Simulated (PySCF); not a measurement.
C$_{7}$H$_{7}$O (SMILES Cc1c[c]c(O)cc1), doublet, at a GFN2-xTB geometry.

PySCF was given this input:
```python
from pyscf import gto, scf, dft

mol = gto.Mole()
mol.atom = '''
    C    -2.817685   -0.323967   -0.283078
    C    -1.338074   -0.154381   -0.115965
    C    -0.452404   -0.500559   -1.128259
    C     0.910877   -0.338040   -0.990529
    C     1.445387    0.188091    0.190179
    O     2.794706    0.334896    0.294889
    C     0.543070    0.519666    1.168180
    C    -0.803718    0.372181    1.064960
    H    -3.046782   -1.321602   -0.654552
    H    -3.200551    0.398726   -1.004144
    H    -3.337468   -0.175067    0.659952
    H    -0.841916   -0.909441   -2.049815
    H     1.597981   -0.608757   -1.777731
    H     3.007172    0.705653    1.159234
    H    -1.460804    0.653377    1.875014
'''
mol.basis = '6-31g'
mol.charge = 0
mol.spin = 1
mol.verbose = 5
mol.build()

mf = dft.UKS(mol)
mf.xc = 'blyp'
mf.kernel()
```

### Question
Give the <S^2> at the level BLYP/6-31G (PySCF).

### Answer
0.755

### Question
Give the nuclear repulsion energy at the level BLYP/6-31G.

### Answer
332.5870 Eh

### Question
What Mulliken (on the basis functions themselves) charges in atom order does BLYP/6-31G give?

### Answer
C1 -0.45, C2 0.15, C3 -0.13, C4 -0.07, C5 0.17, O6 -0.55, C7 0.02, C8 -0.19, H9 0.14, H10 0.14, H11 0.13, H12 0.09, H13 0.11, H14 0.35, H15 0.11

These values belong to the state on which the SCF converged, which isn't shown to be the lowest.
